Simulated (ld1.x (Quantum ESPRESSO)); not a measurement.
# Building the RRKJ potential for Bk (Z = 97) (PBE, fully relativistic).

berkelium, norm-conserving RRKJ (Kleinman–Bylander form), made with ld1.x (Quantum ESPRESSO) 7.5 (PBE, fully relativistic). Core [Xe] 4f14 5d10, reference 5f9 6s2 6p6 6d1 7s1 7p0. Waves: 6p (bound): rc 2.15 bohr; 6d (bound): rc 2.70 bohr; 5f (bound): rc 1.45 bohr; 6s (bound): rc 1.85 bohr. Local part: the s channel. Core correction: Bessel-smoothed model core inside 0.85 bohr.

Open shells are filled in proportion to 2j + 1 (rel_dist='average').

Occupied shells without a wave of their own: 7s. They enter only through the test configuration that unscreens the potential, and ld1.x also counts them in the model core charge.

All-electron outer shells of the reference configuration (PBE, scalar-relativistic, ld1.x):

```csv
shell,level (eV),outermost node (bohr),outermost maximum (bohr)
5p,-252.15,0.37,0.64
5d,-121.18,0.39,0.71
6s,-54.19,0.70,1.21
6p,-23.51,0.80,1.47
7s,-3.93,1.59,3.36
5f,-3.35,0.39,0.89
7p,-1.00,2.09,5.27
6d,-0.88,0.96,2.46
```

Tests: 5f9 6s2 6p6 6d0 7s2 7p0; 5f9 6s2 6p6 6d0 7s1 7p0; 5f9 6s2 6p6 6d0 7s0 7p0; 5f8 6s2 6p6 6d1 7s2 7p0; 5f8 6s2 6p6 6d0 7s2 7p0; 5f9 6s2 6p5 6d0 7s2 7p0; 5f9 6s2 6p6 6d0 7s0 7p2. Which has the largest error in its energy relative to the reference configuration, and how large is it?

5f9 6s2 6p6 6d0 7s0 7p0, with -1098 meV (all-electron minus pseudo) on +15.71 eV.

A Bessel basis up to 400 Ry misses an occupied level by 1.00 Ry, so cutoffs and ghosts were not judged. The potential misses its own reference levels by up to 0.5 eV. ld1.x takes every shell without a wave as core, so the model core holds the 7s electrons as well and exchange and correlation see them twice. This cancels in the reference configuration, but the file is broken for other ones, and its errors say nothing about a proper core correction.

Cost: the calculation behind this took 4.5 s (wall time) on one thread (processor not recorded).
